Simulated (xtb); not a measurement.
Intended: BeCl2, triplet, geometry from GFN2-xTB (such geometries of metal compounds can be far from the true shape) (a higher spin typed on purpose: for a closed-shell molecule this is an excited state), GFN2-xTB (xtb).

xtb was given this input:
```
$ xtb mol.xyz --gfn 2 --chrg 0 --uhf 2 --json

# file mol.xyz
3

Be    0.85852233   -0.70764012    0.71422992
Cl    0.82809637    0.31174954   -0.97443787
Cl    0.29193515   -0.53892188    0.74187607
```

It wrote (shortened):

```
   ID    Z sym.   atoms
    1    4 Be     1
    2   17 Cl     2, 3

           -------------------------------------------------
          |                Calculation Setup                |
           -------------------------------------------------

           -------------------------------------------------
          |                 G F N 2 - x T B                 |
           -------------------------------------------------

          ...................................................
          :                      SETUP                      :
          :.................................................:
          :  # basis functions                  24          :
          :  # atomic orbitals                  22          :
          :  # shells                            8          :
          :  # electrons                        16          :
          :  max. iterations                   250          :
          :  Hamiltonian                  GFN2-xTB          :
          :  restarted?                      false          :
          :  GBSA solvation                  false          :
          :  PC potential                    false          :
          :  electronic temp.          300.0000000     K    :
          :  accuracy                    1.0000000          :
          :  -> integral cutoff          0.2500000E+02      :
          :  -> integral neglect         0.1000000E-07      :
          :  -> SCF convergence          0.1000000E-05 Eh   :
          :  -> wf. convergence          0.1000000E-03 e    :
          :  Broyden damping             0.4000000          :
          :  net charge                          0          :
          :  unpaired electrons                  2          :
          ...................................................

 iter      E             dE          RMSdq      gap      omega  full diag
   1     -8.7402655 -0.874027E+01  0.257E+01    2.60       0.0  T
   2     -8.5119205  0.228345E+00  0.129E+01    0.00       1.0  T
   3     -9.1457007 -0.633780E+00  0.144E+01    1.80       1.0  T
   4     -9.5417925 -0.396092E+00  0.477E+00    0.97       1.0  T
   5     -9.5620164 -0.202238E-01  0.386E+00    0.94       1.0  T
   6     -9.5753399 -0.133236E-01  0.205E+00    0.98       1.0  T
   7     -9.5810600 -0.572002E-02  0.704E-01    0.97       1.0  T
   8     -9.5813057 -0.245721E-03  0.401E-01    0.99       1.0  T
   9     -9.5814894 -0.183677E-03  0.263E-01    1.00       1.0  T
[...]
        17                          0.0607873               1.6541
        18                          0.0971848               2.6445
        19                          0.1911919               5.2026
        20                          0.6752504              18.3745
       ...                                ...                  ...
        22                          3.3911476              92.2778
      -------------------------------------------------------------
                  HL-Gap            0.0386820 Eh            1.0526 eV
             Fermi-level           -0.1527279 Eh           -4.1559 eV

     #   Z          covCN         q      C6AA      α(0)
     1   4 Be       1.525     0.415    17.750    10.317
     2  17 Cl       1.737    -0.565   118.202    16.633
     3  17 Cl       1.742     0.150    94.836    14.899

 Mol. C6AA /au·bohr⁶  :        591.305746
 Mol. C8AA /au·bohr⁸  :      24928.799705
 Mol. α(0) /au        :         41.848970

Wiberg/Mayer (AO) data.
largest (>0.10) Wiberg bond orders for each atom

 ---------------------------------------------------------------------------
     #   Z sym  total        # sym  WBO       # sym  WBO       # sym  WBO
 ---------------------------------------------------------------------------
     1   4 Be   1.812 --     3 Cl   1.819
     2  17 Cl   0.664 --     3 Cl   0.670
     3  17 Cl   2.489 --     1 Be   1.819     2 Cl   0.670
 ---------------------------------------------------------------------------

Topologies differ in total number of bonds
Writing topology from bond orders to xtbtopo.mol

molecular dipole:
                 x           y           z       tot (Debye)
 q only:       -0.128      -1.041       1.812
   full:       -0.192      -0.423       0.813       2.379
molecular quadrupole (traceless):
                xx          xy          yy          xz          yz          zz
 q only:       -0.164      -2.260       1.258       3.983      -0.526      -1.094
  q+dip:        0.749      -0.508       2.111       2.542       3.176      -2.860
   full:       -1.732       0.231       2.274       2.337       1.500      -0.542

           -------------------------------------------------
          | TOTAL ENERGY                5.943049028112 Eh   |
          | GRADIENT NORM              62.150592850262 Eh/α |
          | HOMO-LUMO GAP               1.052591430987 eV   |
           -------------------------------------------------

normal termination of xtb
```

Q: Why isn't this the intended calculation, and what should change?

A: Atom 3 was placed far too close to atom 1. The run ends without an error, but with the wrong result: 5.94305 Eh against -9.72994 Eh for the correct input (15.67 Eh). Signs: gap 1.05 eV in place of 3.06 eV; gradient norm 62.151 Eh/bohr in place of 0.000 Eh/bohr. Mend: move it back to a bonding distance.
```diff
-Cl    0.29193515   -0.53892188    0.74187607
+Cl    -1.03010162    -0.14524598     0.80638377
```
